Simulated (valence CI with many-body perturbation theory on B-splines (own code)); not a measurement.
# Level structure of Es83+

Calculated by configuration interaction combined with many-body perturbation theory (CI+MBPT): six valence electrons over a frozen Dirac-Fock core [Ne], radial functions for each j: 9 s, 9 p, 8 d, 6 f, 3 g, 1 h, with the one-electron correlation potential Σ1 (screened to all orders), the two-electron term Σ2, the three-electron term Σ3, Breit, model QED; selected single and double excitations, second order for the rest, scaled by the run's own slope (own B-spline code, finite nucleus).

The last digits are not significant, and no measured levels were compared; by estimate large intervals hold to a few tenths of a per cent, small ones and those within an open d or f shell to about a per cent. Among the levels kept, up to 1400 cm⁻¹ of a level comes from second order outside the variational space, and about a tenth of that is noise between levels of different J, which matters for small intervals.

Levels 1 to 45 of 59, with energies above the lowest level, (3s^2 3p1/2^2 3p3/2^2) J=2. "Leading %" is the weight of the configuration and term that name the level; weights of strongly mixed levels are sums over their largest components and can fall short, so below about 35 % the name and the second component can differ from the true leading terms, or belong to a minority configuration. In the jj column 3d3/2^4 stands for four electrons in 3d with j = 3/2.

```csv
No.,Configuration,Term,J,E (× 10³ cm⁻¹),Leading %,Leading jj,Second component
1,3s²3p⁴,³P,2,0.00,67,3s^2 3p1/2^2 3p3/2^2 (100 %),33 % 3s²3p⁴ ¹D
2,3s²3p⁴,¹S,0,234.53,66,3s^2 3p1/2^2 3p3/2^2 (100 %),34 % 3s²3p⁴ ³P
3,3s²3p³3d,³D°,2,2774.2,33,3s^2 3p1/2^2 3p3/2 3d3/2 (100 %),19 % 3s²3p³3d ³F°
4,3s²3p³3d,³F°,3,2878.6,27,3s^2 3p1/2^2 3p3/2 3d3/2 (100 %),22 % 3s²3p³3d ³G°
5,3s²3p³3d,³D°,1,2882.6,36,3s^2 3p1/2^2 3p3/2 3d3/2 (100 %),27 % 3s²3p³3d ³P°
6,3s²3p³3d,³P°,0,2886.0,65,3s^2 3p1/2^2 3p3/2 3d3/2 (100 %),24 % 3s²3p³3d ⁵D°
7,3s²3p³3d,³F°,4,5290.5,52,3s^2 3p1/2^2 3p3/2 3d5/2 (100 %),23 % 3s²3p³3d ⁵D°
8,3s²3p³3d,³D°,2,5398.6,34,3s^2 3p1/2^2 3p3/2 3d5/2 (100 %),22 % 3s²3p³3d ³P°
9,3s²3p³3d,³D°,3,5597.5,47,3s^2 3p1/2^2 3p3/2 3d5/2 (99 %),15 % 3s²3p³3d ³F°
10,3s²3p²3d²,³F,2,5670.7,41,3s^2 3p1/2^2 3d3/2^2 (100 %),21 % 3s²3p²3d² ⁵G
11,3s²3p³3d,³D°,1,5739.5,31,3s^2 3p1/2^2 3p3/2 3d5/2 (100 %),29 % 3s²3p³3d ³P°
12,3s²3p²3d²,³P,0,5976.9,59,3s^2 3p1/2^2 3d3/2^2 (100 %),24 % 3s²3p²3d² ⁵D
13,3s²3p²3d²,³F,3,8256.8,34,3s^2 3p1/2^2 3d3/2 3d5/2 (100 %),20 % 3s²3p²3d² ⁵G
14,3s²3p²3d²,³P,2,8383.7,23,3s^2 3p1/2^2 3d3/2 3d5/2 (100 %),9 % 3s²3p²3d² ⁵P
15,3s²3p²3d²,¹G,4,8426.2,27,3s^2 3p1/2^2 3d3/2 3d5/2 (100 %),21 % 3s²3p²3d² ³H
16,3s²3p²3d²,³P,1,8455.5,38,3s^2 3p1/2^2 3d3/2 3d5/2 (100 %),30 % 3s²3p²3d² ⁵D
17,3s²3p²3d²,³F,4,10939,34,3s^2 3p1/2^2 3d5/2^2 (100 %),13 % 3s²3p²3d² ⁵D
18,3s²3p²3d²,³P,2,11058,23,3s^2 3p1/2^2 3d5/2^2 (100 %),16 % 3s²3p²3d² ³F
19,3s²3p²3d²,³P,0,11361,62,3s^2 3p1/2^2 3d5/2^2 (99 %),21 % 3s²3p²3d² ¹S
20,3s²3p⁴,³P,1,12067,99,3s^2 3p1/2 3p3/2^3 (99 %),
21,3s²3p⁴,¹D,2,12166,67,3s^2 3p1/2 3p3/2^3 (99 %),32 % 3s²3p⁴ ³P
22,3s3p⁵,³P°,2,14469,82,3s 3p1/2^2 3p3/2^3 (82 %),7 % 3s²3p³3d ³P°
23,3s²3p³3d,⁵D°,1,14612,30,3s^2 3p1/2 3p3/2^2 3d3/2 (69 %),20 % 3s3p⁵ ¹P°
24,3s²3p³3d,³F°,2,14716,42,3s^2 3p1/2 3p3/2^2 3d3/2 (97 %),30 % 3s²3p³3d ⁵D°
25,3s²3p³3d,⁵D°,0,14735,55,3s^2 3p1/2 3p3/2^2 3d3/2 (99 %),24 % 3s²3p³3d ³P°
26,3s²3p³3d,³G°,3,14800,38,3s^2 3p1/2 3p3/2^2 3d3/2 (99 %),25 % 3s²3p³3d ³F°
27,3s²3p³3d,³D°,1,14803,29,3s^2 3p1/2 3p3/2^2 3d3/2 (68 %),19 % 3s3p⁵ ¹P°
28,3s²3p³3d,³G°,4,14870,50,3s^2 3p1/2 3p3/2^2 3d3/2 (100 %),39 % 3s²3p³3d ¹G°
29,3s²3p³3d,³F°,2,15051,69,3s^2 3p1/2 3p3/2^2 3d3/2 (98 %),18 % 3s²3p³3d ¹D°
30,3s²3p³3d,³D°,3,15222,33,3s^2 3p1/2 3p3/2^2 3d3/2 (99 %),27 % 3s²3p³3d ¹F°
31,3s²3p³3d,³D°,2,15347,31,3s^2 3p1/2 3p3/2^2 3d3/2 (87 %),23 % 3s²3p³3d ³P°
32,3s²3p³3d,³P°,1,15430,27,3s^2 3p1/2 3p3/2^2 3d3/2 (91 %),23 % 3s²3p³3d ³S°
33,3s²3p³3d,³D°,1,15597,26,3s^2 3p1/2 3p3/2^2 3d3/2 (70 %),19 % 3s3p⁵ ¹P°
34,3s3p⁴3d,⁵D,2,17071,31,3s 3p1/2^2 3p3/2^2 3d3/2 (93 %),23 % 3s3p⁴3d ³D
35,3s3p⁴3d,⁵P,1,17114,36,3s 3p1/2^2 3p3/2^2 3d3/2 (93 %),20 % 3s3p⁴3d ⁵D
36,3s3p⁴3d,⁵D,3,17185,28,3s 3p1/2^2 3p3/2^2 3d3/2 (96 %),15 % 3s3p⁴3d ³F
37,3s²3p³3d,⁵D°,4,17186,54,3s^2 3p1/2 3p3/2^2 3d5/2 (100 %),22 % 3s²3p³3d ³G°
38,3s²3p³3d,³D°,3,17191,53,3s^2 3p1/2 3p3/2^2 3d5/2 (100 %),27 % 3s²3p³3d ⁵D°
39,3s3p⁴3d,³F,4,17233,37,3s 3p1/2^2 3p3/2^2 3d3/2 (93 %),23 % 3s3p⁴3d ⁵F
40,3s²3p³3d,³F°,4,17325,71,3s^2 3p1/2 3p3/2^2 3d5/2 (100 %),26 % 3s²3p³3d ¹G°
41,3s²3p³3d,³G°,5,17353,100,3s^2 3p1/2 3p3/2^2 3d5/2 (100 %),
42,3s3p⁴3d,³D,1,17390,24,3s 3p1/2^2 3p3/2^2 3d3/2 (65 %),11 % 3s3p⁴3d ⁵P
43,3s²3p³3d,³D°,1,17393,50,3s^2 3p1/2 3p3/2^2 3d5/2 (99 %),27 % 3s²3p³3d ¹P°
44,3s²3p³3d,¹S°,0,17416,57,3s^2 3p1/2 3p3/2^2 3d5/2 (99 %),42 % 3s²3p³3d ³P°
45,3s²3p²3d²,⁵G,2,17437,19,3s^2 3p1/2 3p3/2 3d3/2^2 (66 %),9 % 3s²3p²3d² ⁵F
```

The ionisation energy to 3s²3p³ ²P°3/2 of the next ion comes out as 11935 eV (NIST: 11930 ± 190 eV (theoretical)). All 59 levels together are meant to be complete up to 17872 × 10³ cm⁻¹.

The calculation behind this took 12 min of wall time on one thread of Intel Xeon at 2.3 GHz. The host was shared, so the time is rough.
